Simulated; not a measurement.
Reactions of CH3AlF2S (`C[S][Al]([F])[F]`).

Program: an electronic-structure code. Geometries: PBE0-D4/def2-TZVP. ΔE: electronic, gas phase. CBS: MP2 limit from def2 TZ/QZ plus the TZ coupled-cluster correction, frozen cores. This one scheme is used for every species. DFT in def2-TZVPP. For Ga, Se outer-core shells are correlated without core-valence functions, which leaves a few kJ/mol of doubt a bond. Scalar relativity is left out up to krypton. One conformer a species, not always the lowest. Close contacts that the SMILES don't draw, and that count in the energies: Al···F 1.99 Å in `[F][Al]([F])[S][AlH2]`; F···Al 2.03 Å in `[F][Al]([F])[O]CC(F)(F)F`.

| reaction | ωB97X-V (kJ/mol) | CCSD(T)/CBS(def2) (kJ/mol) |
| --- | --- | --- |
| `C[S][Al]([F])[F]` + `OC(F)F` → `C[S][AlH][F]` + `OC(F)(F)F` | 201 | 217 |
| `C[S][Al]([F])[F]` + `[CH3][AlH][Cl]` → `[F][AlH][F]` + `C[S][Al]([CH3])[Cl]` | -14 | -16 |
| `C[S][Al]([F])[F]` + `B[Si](C)(C)C` → `C[Si](C)(C)[Al]([F])[F]` + `BSC` | -41 | -39 |
| `C[S][Al]([F])[F]` + `FC(F)(F)C1=CC(C(F)(F)F)=[O+][Al-]([F])([Cl])[O]1` → `FC(F)(F)C1=CC(C(F)(F)F)=[O+][Al-]([F])([F])[O]1` + `C[S][Al]([F])[Cl]` | -4 | -5 |
| `C[S][Al]([F])[F]` + `NC[S][AlH2]` → `[F][Al]([F])[S][AlH2]` + `CSCN` | -62 | -61 |
| `C[S][Al]([F])[F]` + `[SiH3][SiH2][SiH3]` → `C[S][Al]([F])[SiH3]` + `F[SiH2][SiH3]` | 57 | 61 |
| `C[S][Al]([F])[F]` + `CC(C)(C)O` → `COC(C)(C)C` + `[F][Al]([F])[SH]` | 27 | 31 |
| `C[S][Al]([F])[F]` + `[NH2][Ga]([Cl])[Cl]` → `C[S][Al]([F])[Cl]` + `[NH2][Ga]([F])[Cl]` | 51 | 57 |
| `C[S][Al]([F])[F]` + `OCC(F)(F)F` → `[F][Al]([F])[O]CC(F)(F)F` + CH₃SH | -40 | -39 |
| `C[S][Al]([F])[F]` + H₂Se → `[F][Al]([F])[SeH]` + CH₃SH | -12 | -14 |

Largest T1 diagnostic: 0.015, for `FC(F)(F)C1=CC(C(F)(F)F)=[O+][Al-]([F])([F])[O]1`.

Wall times of runs on species here (3 to 18 atoms): PBE0-D4/def2-TZVPP single point (29 runs), 0.35 to 15 s each on 2 to 11 threads, plus one NVIDIA H100 GPU for 5 of the runs; PBE0-D4/def2-TZVP vibrational analysis (23 runs), 4.5 s to 4.7 min each on 2 to 4 threads, plus one NVIDIA H100 GPU for one of the runs. They ran on various AMD EPYC, Arm Neoverse and Intel Xeon processors (where recorded). Some hosts and some GPUs were shared with other jobs. The program was a development build.
